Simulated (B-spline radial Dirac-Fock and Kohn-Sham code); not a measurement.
# X-ray scattering factor of Po⁴³⁺

System: polonium as Po⁴³⁺, configuration [Kr] 4d5.

Level of theory: Dirac-Fock orbitals of the configuration average with a finite nucleus; a B-spline atomic structure program. f₀ is the Fourier transform of the spherical electron density, S the Waller-Hartree incoherent function, and s = sin θ/λ.

| s (Å⁻¹) | f₀ | S |
| --- | --- | --- |
| 0 | 41.000 | 0.000 |
| 0.05 | 40.956 | 0.039 |
| 0.1 | 40.824 | 0.154 |
| 0.15 | 40.606 | 0.343 |
| 0.2 | 40.303 | 0.604 |
| 0.25 | 39.920 | 0.932 |
| 0.3 | 39.460 | 1.321 |
| 0.35 | 38.928 | 1.766 |
| 0.4 | 38.330 | 2.260 |
| 0.45 | 37.671 | 2.796 |
| 0.5 | 36.958 | 3.368 |
| 0.6 | 35.397 | 4.588 |
| 0.7 | 33.704 | 5.871 |
| 0.8 | 31.933 | 7.173 |
| 0.9 | 30.138 | 8.464 |
| 1 | 28.364 | 9.722 |
| 1.1 | 26.652 | 10.935 |
| 1.2 | 25.031 | 12.099 |
| 1.4 | 22.134 | 14.275 |
| 1.6 | 19.739 | 16.256 |
| 1.8 | 17.811 | 18.049 |
| 2 | 16.255 | 19.657 |
| 2.5 | 13.315 | 22.951 |
| 3 | 10.943 | 25.499 |
| 3.5 | 8.905 | 27.600 |
| 4 | 7.308 | 29.381 |
| 5 | 5.446 | 32.175 |
| 6 | 4.585 | 34.200 |

f₀ starts at the number of electrons, 41, and has fallen to half at s ≈ 1.54 Å⁻¹. The sum of ⟨r²⟩ over the electrons is 2.398 bohr².

Values without a named source are computed, but for edge energies of neutral atoms, which are taken from tables.
